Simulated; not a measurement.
Reaction (formal exchange of groups at the Al–Si bond): `C[Si](C)(C)[AlH2]` + `OC1CC1` → `O[C]1([AlH2])CC1` + `C[SiH](C)C`

Computed with an electronic-structure code on PBE0-D4/def2-TZVP structures; ΔE is electronic, products minus reactants. CBS: MP2 limit from def2 TZ/QZ plus the TZ coupled-cluster correction, frozen cores. DFT in def2-TZVPP. B3LYP here is the variant with VWN-RPA as its local correlation; programs differ in this. One conformer a species, not always the lowest.

```json
{"level": "PBE-D4", "ΔE (kJ/mol)": "5.0", "difference from CCSD(T)/CBS": "10.8"}
{"level": "B3LYP-D4", "ΔE (kJ/mol)": "-4.5", "difference from CCSD(T)/CBS": "1.3"}
{"level": "ωB97X-V", "ΔE (kJ/mol)": "-3.6", "difference from CCSD(T)/CBS": "2.2"}
{"level": "ωB97M-V", "ΔE (kJ/mol)": "-11.2", "difference from CCSD(T)/CBS": "-5.4"}
{"level": "PBE", "ΔE (kJ/mol)": "4.8", "difference from CCSD(T)/CBS": "10.6"}
{"level": "PBE0", "ΔE (kJ/mol)": "5.4", "difference from CCSD(T)/CBS": "11.2"}
{"level": "MP2/def2-TZVPP", "ΔE (kJ/mol)": "-11.2", "difference from CCSD(T)/CBS": "-5.4"}
{"level": "SCS-MP2/def2-TZVPP", "ΔE (kJ/mol)": "-10.1", "difference from CCSD(T)/CBS": "-4.3"}
{"level": "MP2/def2-QZVPP", "ΔE (kJ/mol)": "-12.8", "difference from CCSD(T)/CBS": "-7.0"}
{"level": "SCS-MP2/def2-QZVPP", "ΔE (kJ/mol)": "-11.5", "difference from CCSD(T)/CBS": "-5.7"}
{"level": "CCSD(T)/CBS", "ΔE (kJ/mol)": "-5.8", "difference from CCSD(T)/CBS": "0"}
```

Largest T1 diagnostic among the species: 0.010.

CCSD(T)/CBS has its own doubt, a few kJ/mol and more with outer-core shells, so smaller differences from it don't rank the levels.

Wall times of runs on species here (10 to 16 atoms): PBE-D4/def2-TZVPP single point (4 runs), 1.2 to 4.4 s each; wB97X-V/def2-TZVPP single point (4 runs), 3.2 to 14 s each; PBE0-D4/def2-TZVP relaxation (4 runs), 9.5 to 31 s each; PBE0-D4/def2-TZVP vibrational analysis (3 runs), 50 s to 5.8 min each. They ran on 4 threads of Arm Neoverse V2 or Intel Xeon Platinum 8488C (where recorded). Some hosts were shared, and the program was a development build.
